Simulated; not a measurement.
Reactions of H₉NOSi₃, SMILES `O[SiH2]N[SiH2][SiH3]`.

Gas-phase electronic energies from the program, PBE0-D4/def2-TZVP geometries. CCSD(T)/CBS is the MP2 limit (def2-TZVPP, def2-QZVPP) plus CCSD(T) − MP2 in def2-TZVPP, frozen cores. This one scheme is used for every species. DFT in def2-TZVPP. Elements past krypton have def2 core potentials. For In, Sb outer-core shells are correlated without core-valence functions, which leaves a few kJ/mol of doubt a bond. Each species was taken in one conformer, which may not be the lowest.

```tsv
reaction	CCSD(T)/CBS(def2) (kcal/mol)
`O[SiH2]N[SiH2][SiH3]` + `CO[SiH2]F` → `F[SiH2]O[SiH2][SiH3]` + `CN[SiH2]O`	-14.1
`O[SiH2]N[SiH2][SiH3]` + `[CH3][AlH][O][SiH2]C` → `[CH3][AlH][O][SiH2][SiH3]` + `C[SiH2]N[SiH2]O`	1.1
`O[SiH2]N[SiH2][SiH3]` + `FCS` → `FCS[SiH3]` + `O[SiH2]N[SiH3]`	-12.8
`O[SiH2]N[SiH2][SiH3]` + `C[O][In]([Cl])[Cl]` → `CO[SiH2]N[SiH2]O` + `[SiH3][In]([Cl])[Cl]`	-33.7
`O[SiH2]N[SiH2][SiH3]` + `CN[SiH2]F` → `CN([SiH2]O)[SiH2]F` + `N[SiH2][SiH3]`	1.6
`O[SiH2]N[SiH2][SiH3]` + `FC[NH][AlH2]` → `FCN[SiH3]` + `O[SiH2]N[SiH2][AlH2]`	?
`O[SiH2]N[SiH2][SiH3]` + `C[SiH2][SiH](N)O` → `N[SiH](O)[SiH2][SiH3]` + `C[SiH2]N[SiH2]O`	?
`O[SiH2]N[SiH2][SiH3]` + `[CH3][AlH][OH]` → `[CH3][AlH][O][SiH2]O` + `N[SiH2][SiH3]`	-12.8
`O[SiH2]N[SiH2][SiH3]` + `C[O][Sb]([CH3])[O]C` → `C[SiH2]N[SiH2]O` + `C[O][Sb]([SiH3])[O]C`	?
`O[SiH2]N[SiH2][SiH3]` + CH₃OH → `CO[SiH3]` + `O[SiH2]N[SiH3]`	-20.9
```

(1) Fill in the missing values. (An estimate is asked.)

Largest T1 diagnostic: 0.015, for `C[O][In]([Cl])[Cl]`.

Results:

(1) Computed: `O[SiH2]N[SiH2][SiH3]` + `FC[NH][AlH2]` → `FCN[SiH3]` + `O[SiH2]N[SiH2][AlH2]`: +14.6 kcal/mol; `O[SiH2]N[SiH2][SiH3]` + `C[SiH2][SiH](N)O` → `N[SiH](O)[SiH2][SiH3]` + `C[SiH2]N[SiH2]O`: -4.4 kcal/mol; `O[SiH2]N[SiH2][SiH3]` + `C[O][Sb]([CH3])[O]C` → `C[SiH2]N[SiH2]O` + `C[O][Sb]([SiH3])[O]C`: -5.4 kcal/mol.

Wall-clock times of runs on species here (6 to 15 atoms): PBE0-D4/def2-TZVPP single point (27 runs), 1.2 to 11 s each on 2 to 4 threads, plus one NVIDIA H100 GPU for 7 of the runs; PBE0-D4/def2-TZVP vibrational analysis (15 runs), 29 s to 3.2 min each on 2 to 4 threads, plus one NVIDIA H100 GPU for 2 of the runs. They ran on various AMD EPYC, Arm Neoverse and Intel Xeon processors (where recorded). Some hosts and some GPUs were shared, so the times are rough. The program was a development build.
